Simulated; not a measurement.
Reaction (ligand exchange at a B–O bond): `N=COBN` + H–F → `NBF` + `N=CO`

Gas-phase electronic energies from the program, PBE0-D4/def2-TZVP geometries. CBS: MP2 limit from def2 TZ/QZ plus the TZ coupled-cluster correction, frozen cores. This one scheme is used for every species. Functionals use def2-TZVPP. One conformer a species, not always the lowest.

`N=COBN`:

Z-matrix (Å, degrees):
```
C
O 1 1.332
N 1 1.263 2 124.8
H 1 1.094 2 110.3 3 180.0
B 2 1.402 1 126.6 3 -0.0
H 3 1.015 1 110.1 2 180.0
N 5 1.383 2 123.5 1 0.0
H 5 1.194 2 114.5 1 -180.0
H 7 1.009 5 120.9 2 0.0
H 7 1.004 5 122.0 2 -180.0
```

H–F:

Z-matrix (Å, degrees):
```
F
H 1 0.920
```

`NBF`:

```xyz
6

N    -0.366   -0.416    0.472
B     0.321    0.416   -0.404
F     0.957   -0.121   -1.451
H    -0.860   -0.065    1.272
H    -0.410   -1.415    0.358
H     0.359    1.601   -0.248
```

`N=CO`:

```xyz
6

N     0.914   -0.067   -0.485
C    -0.063    0.009    0.303
O    -1.324    0.082   -0.132
H     1.793   -0.113    0.019
H    -0.035    0.027    1.395
H    -1.285    0.062   -1.100
```

```csv
species,B2PLYP energy (Eh)
`N=COBN`,-250.68384
H–F,-100.43758
`NBF`,-181.31076
`N=CO`,-169.82552
```

Question: Work out ΔE.

Answer: ΔE = (-181.31076) + (-169.82552) − (-250.68384) − (-100.43758) = -0.01486 Eh = -0.40 eV. CCSD(T)/CBS gives -0.29 eV.

Question: What do rigid-rotor, harmonic-oscillator terms from PBE0-D4/def2-TZVP frequencies (298.15 K, 1 bar) make of the CCSD(T)/CBS value? (Best estimate.)

Answer: Computed: ΔZPE = +0.05 eV, ΔH = -0.27 eV, ΔS = 29 J/(mol·K), ΔG = -0.36 eV.

Largest T1 diagnostic among the species: 0.014.

The D4 term adds +0.09 eV with B3LYP and +0.05 eV with PBE0; it sums over pairs of atoms, weighted by their polarisabilities, and B3LYP, whose exchange is more repulsive, gets the larger term. In def2-TZVPP, CCSD(T) changes the Hartree–Fock value by +0.19 eV (the triples alone add +0.03 eV) and MP2 changes it by +0.21 eV.

B3LYP here is the variant with VWN-RPA as its local correlation; programs differ in this.

Wall times of runs on species here (2 to 10 atoms): PBE0-D4/def2-TZVPP single point (4 runs), 0.15 to 3.4 s each; PBE0-D4/def2-TZVP relaxation (4 runs), 0.76 to 41 s each; CCSD(T)/def2-TZVPP single point (4 runs), 0.25 s to 2.9 min each; PBE0-D4/def2-TZVP vibrational analysis (4 runs), 1.2 s to 3 min each. They ran on 2 threads of Arm Neoverse V1 or Arm Neoverse V2 (where recorded). Some hosts were shared, and the program was a development build.
